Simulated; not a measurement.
A set of 12 reactions (ligand exchange), with CCSD(T)/CBS values in kJ/mol:

```tsv
reaction	ΔE
`F[SiH](Cl)[NH][GeH2][Cl]` + HI → `[Cl][GeH2][I]` + `N[SiH](F)Cl`	-58.3
`N[SiH2]C(=O)O` + `B[TeH]` → `B[Te][SiH2]N` + `O=CO`	-68.5
`CC(O)[O][AlH2]` + `C=C=N` → `C=C=[N][AlH2]` + `CC(O)O`	13.4
`[CH3][AlH][SiH2]Br` + `BO` → `B[O][AlH][CH3]` + `[SiH3]Br`	-132.2
`C[NH][Al]([F])[F]` + `[AlH2][SH]` → `[F][Al]([F])[S][AlH2]` + CH₃NH₂	-47.0
`N[SiH2]C(F)[TeH]` + `N[SiH](O)S` → `N[SiH2]S[SiH](N)O` + `FC[TeH]`	-87.0
`O[SiH2]S[SiH3]` + `C=C[SiH2]N` → `C=C[SiH2]N[SiH3]` + `O[SiH2]S`	4.5
`[OH][Ge]([OH])([SiH3])[GeH3]` + `BO` → `B[O][GeH3]` + `[OH][GeH]([OH])[SiH3]`	12.2
`O[Si@@H](F)N[Si@@H](O)F` + `[NH2][GeH2][OH]` → `[OH][GeH2][NH][SiH](O)F` + `N[SiH](O)F`	-17.1
`C=C[SiH2]Cl` + `BNC` → `BN(C)[SiH2]Cl` + `C=C`	-44.0
`[CH3][AlH][SiH2]Br` + `C=N` → `C=N[SiH2]Br` + `[CH3][AlH2]`	-25.3
`[SiH3]O[AsH2]` + NH₃ → `N[AsH2]` + `O[SiH3]`	16.0
```

Isolated molecules relaxed with PBE0-D4/def2-TZVP; ΔE leaves out vibrations. CCSD(T)/CBS adds triple-zeta CCSD(T) − MP2 to the extrapolated MP2 energy (def2 sets, frozen cores). This one scheme is used for every species. DFT in def2-TZVPP. B3LYP here is the variant with VWN-RPA as its local correlation; programs differ in this. def2 core potentials past Kr. For As, Br, Ge, I, Te outer-core shells are correlated without core-valence functions, which leaves a few kJ/mol of doubt a bond. Scalar relativity is left out up to krypton. Each species was taken in one conformer, which may not be the lowest. Close contacts that the SMILES don't draw, and that count in the energies: Br···Al 2.67 Å in `[CH3][AlH][SiH2]Br`; Al···F 1.99 Å in `[F][Al]([F])[S][AlH2]`.

(1) Give the mean, mean absolute and largest difference (level minus CCSD(T)/CBS, kJ/mol) for: PBE0-D4, B3LYP-D4, ωB97X-V, ωB97M-V, PBE, r2SCAN, B3LYP, SCS-MP2/def2-TZVPP, CCSD/def2-TZVPP, CCSD(T)/def2-TZVPP, HF/def2-QZVPP, SCS-MP2/def2-QZVPP, HF/CBS(def2), MP2/CBS(def2). (Best estimate.)

The largest T1 diagnostic in the set is 0.016, for `O=CO` (customary mark 0.02).

CCSD(T)/CBS is a level of theory with its own doubt, and the functionals carry their triple-zeta basis error, so these figures describe this set and don't rank the functionals.

Answers

(1) Computed: 
```tsv
level	mean	mean absolute	largest
PBE0-D4	2.3	7.6	20.1
B3LYP-D4	0.6	3.3	11.6
ωB97X-V	0.3	2.0	6.3
ωB97M-V	0.3	1.4	5.8
PBE	4.4	8.9	24.8
r2SCAN	0.3	3.9	-7.2
B3LYP	-0.6	6.2	13.8
SCS-MP2/def2-TZVPP	-2.8	5.0	-12.8
CCSD/def2-TZVPP	0.1	3.5	7.8
CCSD(T)/def2-TZVPP	0.9	2.5	8.9
HF/def2-QZVPP	-8.3	14.0	-43.6
SCS-MP2/def2-QZVPP	-3.5	4.7	-14.5
HF/CBS(def2)	-8.4	14.1	-44.0
MP2/CBS(def2)	-3.9	4.4	-10.4
```

Wall-clock times of runs on species here (2 to 14 atoms): PBE0-D4/def2-TZVPP single point (46 runs), 0.35 to 15 s each on 2 to 4 threads, plus one NVIDIA H100 GPU for 5 of the runs; B97M-V/def2-TZVPP single point (37 runs), 0.9 to 21 s each on 2 to 4 threads; CCSD(T)/def2-TZVPP single point (46 runs), 0.8 s to 11 min each on 2 to 4 threads, plus one NVIDIA H100 GPU for 9 of the runs; PBE0-D4/def2-TZVP vibrational analysis (37 runs), 3.6 s to 5.3 min each on 2 to 4 threads. They ran on various AMD EPYC, Arm Neoverse and Intel Xeon processors (where recorded). Some hosts and some GPUs were shared, so the times are rough. The program was a development build.
